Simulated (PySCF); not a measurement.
Species: In(THF)Cl3, C4H8Cl3InO.
Bonds: In1–O2, In1–Cl15, In1–Cl16, In1–Cl17, O2–C3, O2–C6, C3–C4, C4–C5, C5–C6. Hydrogens: H7, H8 on C3; H9, H10 on C4; H11, H12 on C5; H13, H14 on C6.

Definitions: NICS(0) = −σiso at the ring centroid; NICS(1) = −σiso and NICS(1)zz = −σzz at ±1 Å along the ring normal z. Level: GIAO PBE0/pcSseg-1 (def2-TZVP on In) (PySCF, non-relativistic apart from core potentials, gas phase) on the PBE0-D3(BJ)/def2-SVP geometry, one conformer. Atoms past krypton carry core potentials. Spin–orbit coupling is left out although an atom past zinc is present.

Ring bond lengths (Å), with Mayer bond orders in brackets: O2–C3 1.436 (0.82), C3–C4 1.527 (1.04), C4–C5 1.544 (1.02), C5–C6 1.525 (1.04), C6–O2 1.437 (0.82).

Q: Give the NICS values of each ring in ppm.

A: 
| ring | type | NICS(0) | NICS(1), two faces | NICS(1)zz, two faces | rms pucker (Å) | centre to ring atoms, mean (Å) |
| --- | --- | --- | --- | --- | --- | --- |
| O2–C3–C4–C5–C6 | 5-membered ring with O | -8.4 | -4.5 / -3.3 | -12.1 / -8.4 | 0.16 | 1.25 |

Q: What can be read from them?

A: 
- O2–C3–C4–C5–C6: mean NICS(1)zz -10.3 ppm, shielded. C3, C4, C5, C6 have four or more neighbours; no verdict on aromaticity is drawn. The two faces differ by 3.7 ppm, so no symmetry operation interchanges them.

Q: What is the mean of the two in-plane components of NICS at the first NICS(1) probe listed for ring O2–C3–C4–C5–C6, 1 Å off the ring?

A: The isotropic value is a third of the trace: (3 × -4.5 − (-12.1))/2 = -0.7 ppm.

Q: What are the shieldings of the ring atoms and their hydrogens in the same run (means over atoms taken as equivalent)?

A: 
```
  atoms                    environment  σ isotropic (ppm)  principal values of the symmetric part, first atom (ppm)
     O2    oxygen bonded to 2 C and In              247.0                                       186.1, 243.7, 311.1
C3 (×2)  carbon bonded to C, O and 2 H              112.2                                        67.5, 101.1, 168.0
C4 (×2)   carbon bonded to 2 C and 2 H              158.9                                       131.1, 171.2, 174.4
H7 (×4)             hydrogen on carbon              27.20                                          21.8, 25.9, 35.7
H9 (×4)             hydrogen on carbon              29.18                                          24.1, 28.7, 33.8
```

Q: How do the values depend on the level or the medium?

A: 
```json
{"level": "PBE0/pcSseg-1 (def2-TZVP on In), gas", "NICS(0), O2–C3–C4–C5–C6": "-8.4", "mean NICS(1)zz, O2–C3–C4–C5–C6": "-10.3"}
{"level": "wB97X-D/pcSseg-1 (def2-TZVP on In), gas", "NICS(0), O2–C3–C4–C5–C6": "-8.2", "mean NICS(1)zz, O2–C3–C4–C5–C6": "-10.0"}
```

The geometry is the same throughout.

Wall-clock times with 17 atoms in the input: PBE0/pcSseg-1 In:def2-TZVP NMR shielding, 72 s; wB97X-D/pcSseg-1 In:def2-TZVP NMR shielding, 85 s. They ran on one thread of Arm Neoverse V2. This isn't a like-for-like benchmark. The hosts were shared with other jobs.
